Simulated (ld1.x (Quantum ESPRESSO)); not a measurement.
## Es (Z = 99): TM pseudisation with PBE, scalar-relativistic reference atom.

ld1.x (Quantum ESPRESSO) 7.5 input, shortened:

```
&input
   title='Es', zed=99., rel=1, dft='PBE', iswitch=3,
   config='[Rn] 5f11 6d0 7s2 7p0'
 /
 &inputp
   pseudotype=2, tm=.true., lloc=0,
   nlcc=.true., rcore=0.80
 /
4
6P  2  1   6.00   0.00  1.70  1.70  0.0
6D  3  2   0.00   0.00  2.40  2.40  0.0
5F  4  3  11.00   0.00  1.40  1.40  0.0
7S  1  0   2.00   0.00  2.85  2.85  0.0
 &test
   configts(1)='5f11 6p6 6d0 7s2 7p0'
 /
```

Calculated quality:

| Quantity | Value |
| --- | --- |
| Cutoffs needed | 160 Ry and 230 Ry (the cutoffs (Ry, on a coarse ladder) from which the occupation-weighted sum of valence levels, in a spherical-Bessel basis at the reference potential, stays within 10 and 1 mRy of its value at 400 Ry) |
| Ghost test | no extra level below or beside the all-electron valence levels (p, d, f, s tested) (spherical-Bessel basis up to 400 Ry, 20 bohr box) |
| Configuration tests | 1 of 7 tests not solved or not reliable |

Generation and tests took about 3 s on one core of a shared server CPU.
